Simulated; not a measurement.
Reactions of CH$_{4}$BClOS (`COB(S)Cl`).

Isolated molecules relaxed with PBE0-D4/def2-TZVP; ΔE leaves out vibrations. CBS: MP2 limit from def2 TZ/QZ plus the TZ coupled-cluster correction, frozen cores. Small cases extrapolate CCSD(T) itself. DFT in def2-TZVPP. Open shells (•) are unrestricted, without spin–orbit coupling. Spin–orbit coupling would lower the free atoms: a little for B, C, Cl, O, S. Bonds to Br, Ge are less sure, by a few kJ/mol each and by 10 to 20 or more in all where they break to atoms, as the def2 sets lack core-valence functions. Scalar relativity is left out up to krypton. Each species was taken in one conformer, which may not be the lowest.

```tsv
reaction	PBE0-D4 (kJ/mol)	CCSD(T)/CBS(def2) (kJ/mol)
`COB(S)Cl` → B• + C• + Cl• + 4 H• + O• + S•	3446	3417
`COB(S)Cl` + H₂S → `COB(S)S` + HCl	21	22
`COB(S)Cl` + H₂O → `COB(O)S` + HCl	-34	-34
`COB(S)Cl` + `N=C(Cl)C=O` → `O=CB(S)Cl` + `COC(=N)Cl`	152	161
`COB(S)Cl` + H₂S → `SB(S)Cl` + CH₃OH	57	63
`COB(S)Cl` + `[NH2][GeH2][O][SiH](N)F` → `COB(F)S` + `[NH2][GeH2][O][SiH](N)Cl`	-6	0
`COB(S)Cl` + `CO[Si]Cl` → `COB(Cl)OC` + `S[Si]Cl`	-21	-17
`COB(S)Cl` + `O[SiH3]` → `COB(S)O[SiH3]` + HCl	-35	-38
`COB(S)Cl` + HCl → `COB(Cl)Cl` + H₂S	-13	-13
`COB(S)Cl` + HBr → `COB(S)Br` + HCl	11	7
```

Largest T1 diagnostic: 0.015, for `O=CB(S)Cl`.

Extrapolated directly: `COB(S)Cl` → B• + C• + Cl• + 4 H• + O• + S•; `COB(S)Cl` + H₂S → `COB(S)S` + HCl; `COB(S)Cl` + H₂O → `COB(O)S` + HCl.

Wall-clock times of runs on species here (2 to 13 atoms): PBE0-D4/def2-TZVPP single point (22 runs), 0.2 to 7.5 s each on 2 to 4 threads, plus one NVIDIA H100 GPU for 3 of the runs; PBE0-D4/def2-TZVP vibrational analysis (15 runs), 0.8 s to 3.7 min each on 2 to 4 threads. They ran on various AMD EPYC and Arm Neoverse processors (where recorded). Some hosts and some GPUs were shared, so the times are rough. The program was a development build.
